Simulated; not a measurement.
All-electron atom: Rf in [Rn] 5f14 7s2 7d2 (not the ground configuration). All-electron calculation, scalar-relativistic Kohn-Sham, PBEsol, spin-polarised, spherical densities, point nucleus; open shells are filled with parallel spins first (spin-orbit coupling, left out, can overturn this in heavy ions). Program: a radial shooting solver on a logarithmic mesh with Libxc functionals.

Local quantities along the radius. ELF = 1/(1 + alpha^2) is the electron localisation function; alpha = (tau - tau_W)/tau_unif compares the Pauli kinetic energy density with that of the uniform gas (summed over spins); -r V(r) is the screened charge that the Kohn-Sham potential of spin up presents (atomic units); s = |grad rho|/(2 (3 pi^2)^(1/3) rho^(4/3)) is the reduced gradient; 4 pi r^2 rho is in e/bohr. tau is taken from the large components.

| r (bohr) | ELF | alpha | -r V(r) | s | 4 pi r^2 rho |
|---|---|---|---|---|---|
| 0.0005732 | 1.000 | 0.01315 | 103.6 | 1.296 | 23.76 |
| 0.0008086 | 1.000 | 0.01605 | 103.4 | 1.076 | 35.31 |
| 0.001141 | 1.000 | 0.02036 | 103.1 | 0.9167 | 51.39 |
| 0.001609 | 0.999 | 0.02723 | 102.7 | 0.8068 | 72.60 |
| 0.002269 | 0.998 | 0.03912 | 102.2 | 0.7386 | 98.36 |
| 0.003201 | 0.996 | 0.06189 | 101.5 | 0.7077 | 125.7 |
| 0.004516 | 0.988 | 0.1111 | 100.4 | 0.7119 | 148.4 |
| 0.00637 | 0.949 | 0.2319 | 99.09 | 0.7459 | 157.9 |
| 0.008985 | 0.768 | 0.5497 | 97.28 | 0.7762 | 150.0 |
| 0.01267 | 0.418 | 1.180 | 94.90 | 0.6810 | 136.1 |
| 0.01788 | 0.361 | 1.329 | 91.81 | 0.3990 | 144.0 |
| 0.02522 | 0.631 | 0.7650 | 87.89 | 0.2845 | 185.3 |
| 0.03557 | 0.747 | 0.5818 | 82.94 | 0.3904 | 212.6 |
| 0.05018 | 0.491 | 1.018 | 76.84 | 0.4735 | 182.7 |
| 0.07078 | 0.393 | 1.242 | 69.58 | 0.2380 | 174.4 |
| 0.09984 | 0.690 | 0.6708 | 61.25 | 0.2681 | 209.4 |
| 0.1408 | 0.463 | 1.076 | 52.00 | 0.4303 | 160.3 |
| 0.1986 | 0.460 | 1.083 | 42.30 | 0.1618 | 145.4 |
| 0.2802 | 0.701 | 0.6533 | 32.79 | 0.3597 | 144.1 |
| 0.3953 | 0.310 | 1.491 | 24.19 | 0.4832 | 69.09 |
| 0.5575 | 0.594 | 0.8265 | 16.75 | 0.2404 | 59.62 |
| 0.7802 | 0.553 | 0.8983 | 10.73 | 0.4321 | 43.28 |
| 1.101 | 0.481 | 1.038 | 6.528 | 0.5274 | 22.27 |
| 1.552 | 0.454 | 1.097 | 4.086 | 0.8059 | 9.205 |
| 2.19 | 0.211 | 1.933 | 2.704 | 1.141 | 2.707 |
| 3.089 | 0.301 | 1.523 | 1.945 | 1.336 | 0.9313 |
| 4.357 | 0.042 | 4.775 | 1.270 | 1.247 | 0.3349 |
| 6.146 | 0.150 | 2.377 | 1.173 | 0.4410 | 0.3419 |
| 8.669 | 0.191 | 2.059 | 0.9656 | 1.267 | 0.2632 |
| 12.23 | 0.046 | 4.548 | 0.5072 | 3.527 | 0.05659 |
| 17.25 | 0.002 | 23.09 | 0.3317 | 11.64 | 0.003507 |

On this mesh the ELF has minima near r = 0.015, 0.059, 0.17, 0.40, 2.2, 4.4 bohr, which separate the shells, and maxima near 0.036 (0.75), 0.100 (0.69), 0.28 (0.70), 0.66 (0.63), 1.3 (0.50), 3.1 (0.30), 7.3 (0.20).

Self-consistent cycle (total energy in hartree, residual of the potential): 1: -38513.32508, 2e+01; 2: -38517.87534, 9e+00; 3: -38516.35032, 2e+00; 4: -38515.55041, 2e-01; 5: -38515.55610, 3e-02; 6: -38515.56147, 7e-03; 7: -38515.56174, 3e-03; 8: -38515.56177, 8e-04; 9: -38515.56178, 2e-04; 10: -38515.56177, 1e-04; 11: -38515.56177, 7e-05; 12: -38515.56177, 2e-07; 13: -38515.56177, 1e-07; 14: -38515.56177, 2e-08; 15: -38515.56177, 5e-09.

Timing: the calculation behind this took 0.57 s of wall time on one thread (processor not recorded).
